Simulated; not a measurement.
Results of a calculation; reference values are marked as such.
Species: At. Configuration: [Hg] 6p4 7s1 (not the ground configuration).

Code: a radial shooting solver on a logarithmic mesh with Libxc functionals. Model: Dirac Kohn-Sham, PBE, spin-unpolarised, spherical densities, finite nucleus; open shells are shared between the two j in proportion to 2j + 1; Fermi nuclear charge, rms radius 5.5391 fm.

Energy parts (eV):
part                       energy
total                  -623665.25
kinetic                 735262.47
electron-nucleus      -1585617.78
Hartree                 237993.59
exchange-correlation    -11303.53

Orbitals (lengths in bohr, moments of r in powers of bohr; <r^-3> diverges for s and p1/2; r(90%) holds 90 % of the orbital's charge):
orbital     occ.  eigenvalue (eV)      <r^2>  <r^-3>  r(90%)      <r>  small-component weight
1s1/2          2        -95675.30  0.0003254       -  0.0281  0.01529                1.06e-01
2s1/2          2        -17333.15   0.004856       -   0.100  0.06359                2.46e-02
2p1/2          2        -16677.84   0.003395       -  0.0872  0.05196                2.48e-02
2p3/2          4        -14078.14   0.004571   26570  0.0995  0.06126                2.15e-02
3s1/2          2        -4231.478    0.03142       -   0.244   0.1653                8.34e-03
3p1/2          2        -3932.570    0.02844       -   0.235   0.1559                8.30e-03
3p3/2          4        -3346.535    0.03470    6370   0.259   0.1728                7.36e-03
3d3/2          4        -2856.639    0.02633    1123   0.233   0.1498                7.25e-03
3d5/2          6        -2733.390    0.02801   901.5   0.239   0.1548                7.00e-03
4s1/2          2        -999.4831     0.1490       -   0.521   0.3632                2.92e-03
4p1/2          2        -867.9283     0.1503       -   0.527   0.3632                2.82e-03
4p3/2          4        -721.5851     0.1802    1601   0.576   0.3983                2.46e-03
4d3/2          4        -507.5536     0.1847   258.9   0.595   0.4000                2.26e-03
4d5/2          6        -480.2593     0.1948   202.8   0.610   0.4110                2.17e-03
4f5/2          6        -201.3847     0.2044   46.53   0.653   0.4149                1.81e-03
4f7/2          8        -194.8907     0.2102   43.93   0.662   0.4208                1.78e-03
5s1/2          2        -189.6492     0.6980       -    1.12   0.7896                8.35e-04
5p1/2          2        -142.6075     0.7844       -    1.20   0.8349                7.46e-04
5p3/2          4        -112.8111     0.9535   322.4    1.32   0.9205                6.29e-04
5d3/2          4         -45.7894      1.391   38.05    1.63    1.101                4.42e-04
5d5/2          6         -41.8687      1.487   29.17    1.69    1.138                4.16e-04
6s1/2          2         -22.8196      4.183       -    2.78    1.929                1.55e-04
6p1/2    1.33333         -12.0887      5.969       -    3.37    2.290                1.08e-04
6p3/2    2.66667          -8.8011      7.804   33.77    3.88    2.614                8.20e-05
7s1/2          1          -2.0325      40.01       -    8.78    5.934                1.51e-05

The highest occupied level is 7s1/2 at -2.033 eV. Summed over all electrons, <r^2> = 105.1 bohr^2, which gives a Langevin (diamagnetic) susceptibility term of -83.2 x 10^-6 cm^3/mol. The density falls to 0.001 e/bohr^3 at r = 5.00 bohr. The electron density at the nucleus is 3.504e+06 e/bohr^3.

The run behind this took 0.15 s of wall time on one thread (processor not recorded).
